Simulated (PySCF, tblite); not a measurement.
Isomers of C4H6ClF3Si, one GFN2-xTB conformer each. Single-point energies are computed at PBE0/pcSseg-1 (PySCF, gas phase, no added dispersion term), electronic only.

```tsv
SMILES	GFN2-xTB relative energy (kcal/mol)
FC(F)(F)[Si@H]1C[C@@H](Cl)C1	42.4
FC(F)(F)[C@@H]1CC[Si@H]1Cl	0.0
C=C([SiH2]CCl)C(F)(F)F	45.1
FC(F)(F)[Si@H]1C[C@H](Cl)C1	41.9
C=CC[Si@@H](F)C(F)(F)Cl	16.2
```

Conformers: `[F:1][C:2]([F:3])([F:4])[Si@H:5]1[CH2:6][C@@H:7]([Cl:8])[CH2:9]1` with C2–Si5–C6–C7 128°, Si5–C6–C7–Cl8 -141°, C6–C7–C9–Si5 19°, C2–Si5–C9–C7 -128°; `[F:1][C:2]([F:3])([F:4])[C@@H:5]1[CH2:6][CH2:7][Si@H:8]1[Cl:9]` with C2–C5–C6–C7 -128°, C5–C6–C7–Si8 10°, C6–C7–Si8–Cl9 -119°, C2–C5–Si8–C7 125°; `[CH2:1]=[C:2]([SiH2:3][CH2:4][Cl:5])[C:6]([F:7])([F:8])[F:9]` with C1–C2–Si3–C4 10°, C2–Si3–C4–Cl5 -67°; `[F:1][C:2]([F:3])([F:4])[Si@H:5]1[CH2:6][C@H:7]([Cl:8])[CH2:9]1` with C2–Si5–C6–C7 126°, Si5–C6–C7–Cl8 97°, C6–C7–C9–Si5 19°, C2–Si5–C9–C7 -126°; `[CH2:1]=[CH:2][CH2:3][Si@@H:4]([F:5])[C:6]([F:7])([F:8])[Cl:9]` with C1–C2–C3–Si4 112°, C2–C3–Si4–F5 65°, C3–Si4–C6–F7 68°.

Q: What does PBE0/pcSseg-1 give for the same structures?

A: 
```json
{"SMILES": "FC(F)(F)[C@@H]1CC[Si@H]1Cl", "PBE0/pcSseg-1 E (Eh)": "-1204.50568", "PBE0/pcSseg-1 (kcal/mol)": "0.0", "GFN2-xTB (kcal/mol)": "0.0", "point group": "C1"}
{"SMILES": "C=CC[Si@@H](F)C(F)(F)Cl", "PBE0/pcSseg-1 E (Eh)": "-1204.48069", "PBE0/pcSseg-1 (kcal/mol)": "15.7", "GFN2-xTB (kcal/mol)": "16.2", "point group": "C1"}
{"SMILES": "FC(F)(F)[Si@H]1C[C@@H](Cl)C1", "PBE0/pcSseg-1 E (Eh)": "-1204.44430", "PBE0/pcSseg-1 (kcal/mol)": "38.5", "GFN2-xTB (kcal/mol)": "42.4", "point group": "Cs"}
{"SMILES": "FC(F)(F)[Si@H]1C[C@H](Cl)C1", "PBE0/pcSseg-1 E (Eh)": "-1204.44201", "PBE0/pcSseg-1 (kcal/mol)": "39.9", "GFN2-xTB (kcal/mol)": "41.9", "point group": "–"}
{"SMILES": "C=C([SiH2]CCl)C(F)(F)F", "PBE0/pcSseg-1 E (Eh)": "-1204.43705", "PBE0/pcSseg-1 (kcal/mol)": "43.1", "GFN2-xTB (kcal/mol)": "45.1", "point group": "C1"}
```

Both levels put the same isomer lowest; measured from each level's own lowest isomer, the values differ by up to 3.9 kcal/mol (FC(F)(F)[Si@H]1C[C@@H](Cl)C1: 42.4 against 38.5). As drawn, the lowest has a four-membered ring, which the highest lacks; the highest has a C=C bond outside aromatic rings, which the lowest lacks. Neighbours under 2.5 kcal/mol apart (FC(F)(F)[Si@H]1C[C@@H](Cl)C1 and FC(F)(F)[Si@H]1C[C@H](Cl)C1) can change places with a better method, another conformer or zero-point energy. FC(F)(F)[Si@H]1C[C@@H](Cl)C1 and FC(F)(F)[Si@H]1C[C@H](Cl)C1 are stereoisomers, 1.4 kcal/mol apart in the conformers taken.

Q: Which frontier levels, dipoles and rotational constants go with these structures?

A: 
```
                      SMILES  HOMO (eV, PBE0/pcSseg-1)  LUMO (eV)  dipole (D)       A, B, C (MHz)
  FC(F)(F)[C@@H]1CC[Si@H]1Cl                     -8.56       0.06        2.44  1943, 747.7, 630.5
     C=CC[Si@@H](F)C(F)(F)Cl                     -7.78      -0.62        2.82  2229, 604.8, 547.0
FC(F)(F)[Si@H]1C[C@@H](Cl)C1                     -8.41      -0.18        2.53  2555, 543.3, 533.5
 FC(F)(F)[Si@H]1C[C@H](Cl)C1                     -8.51      -0.18        1.09  3001, 535.6, 528.9
      C=C([SiH2]CCl)C(F)(F)F                     -8.34      -1.17        2.24  2398, 575.4, 527.1
```

Q: What happens when harmonic zero-point energies from GFN2-xTB frequencies are added?

A: 
```json
{"SMILES": "FC(F)(F)[C@@H]1CC[Si@H]1Cl", "ZPE (kcal/mol)": "59.9", "electronic (kcal/mol)": "0.0", "with ZPE (kcal/mol)": "0.0"}
{"SMILES": "C=CC[Si@@H](F)C(F)(F)Cl", "ZPE (kcal/mol)": "57.4", "electronic (kcal/mol)": "15.7", "with ZPE (kcal/mol)": "13.2"}
{"SMILES": "FC(F)(F)[Si@H]1C[C@@H](Cl)C1", "ZPE (kcal/mol)": "58.7", "electronic (kcal/mol)": "38.5", "with ZPE (kcal/mol)": "37.3"}
{"SMILES": "FC(F)(F)[Si@H]1C[C@H](Cl)C1", "ZPE (kcal/mol)": "58.6", "electronic (kcal/mol)": "39.9", "with ZPE (kcal/mol)": "38.7"}
{"SMILES": "C=C([SiH2]CCl)C(F)(F)F", "ZPE (kcal/mol)": "56.1", "electronic (kcal/mol)": "43.1", "with ZPE (kcal/mol)": "39.2"}
```

The zero-point energies span 3.8 kcal/mol. The order is unchanged.

Q: As an exercise, what shares would exp(−E/RT) give at 2000 K from these electronic energies alone (no entropy, no degeneracies)?

A: RT = 3.974 kcal/mol: FC(F)(F)[C@@H]1CC[Si@H]1Cl 98.1 %, C=CC[Si@@H](F)C(F)(F)Cl 1.9 %, FC(F)(F)[Si@H]1C[C@@H](Cl)C1 under 0.1 %, FC(F)(F)[Si@H]1C[C@H](Cl)C1 under 0.1 %, C=C([SiH2]CCl)C(F)(F)F under 0.1 %.

Wall-clock times with 15 atoms in the input: PBE0/pcSseg-1 NMR shielding in PySCF (5 runs), 59 to 73 s each. They ran on one thread of Arm Neoverse N1. The hosts were shared with other jobs, which can slow a run.
